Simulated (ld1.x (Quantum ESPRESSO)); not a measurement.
## Lu (Z = 71): RRKJ pseudisation with Wu–Cohen, fully relativistic reference atom.

| Item | Value |
| --- | --- |
| Element | Lu |
| Generator | ld1.x (Quantum ESPRESSO) 7.5 |
| Type | norm-conserving RRKJ (Kleinman–Bylander form) |
| Functional | Wu–Cohen |
| Relativity | fully relativistic |
| Frozen core | [Kr] 4d10 |
| Valence charge | 25 |
| Reference configuration | 4f14 5s2 5p6 5d1 6s1 6p0 (charge +1) |
| Partial waves | 5p (bound): rc 1.20 bohr; 5d (bound): rc 2.85 bohr; 4f (bound): rc 1.05 bohr; 5s (bound): rc 2.05 bohr |
| Local potential | the s channel |
| Core correction | none |
| rho0 | 0.02 |

Open shells are filled in proportion to 2j + 1 (rel_dist='average').

Occupied shells without a wave of their own: 6s. They enter only through the test configuration that unscreens the potential.

All-electron outer shells of the reference configuration (Wu–Cohen, scalar-relativistic, ld1.x):

| shell | level (eV) | outermost node (bohr) | outermost maximum (bohr) |
| --- | --- | --- | --- |
| 4p | -364.75 | 0.25 | 0.47 |
| 4d | -198.57 | 0.23 | 0.48 |
| 5s | -67.81 | 0.57 | 1.04 |
| 5p | -38.41 | 0.61 | 1.19 |
| 4f | -16.36 | – | 0.47 |
| 6s | -10.21 | 1.41 | 2.89 |
| 5d | -7.90 | 0.68 | 1.80 |
| 6p | -5.95 | 1.71 | 3.76 |

(1) Is a potential produced?

Results:

(1) No. ld1.x (Quantum ESPRESSO) 7.5 stopped with "compute_phi: phi has nodes before r_c": the RRKJ expansion in Bessel functions gave a pseudo-wave with a node inside its radius. Before that it printed "This function has    1 nodes for 0 < r <    1.206".

The run behind this lasted 0.72 s of wall time on one thread (processor not recorded).
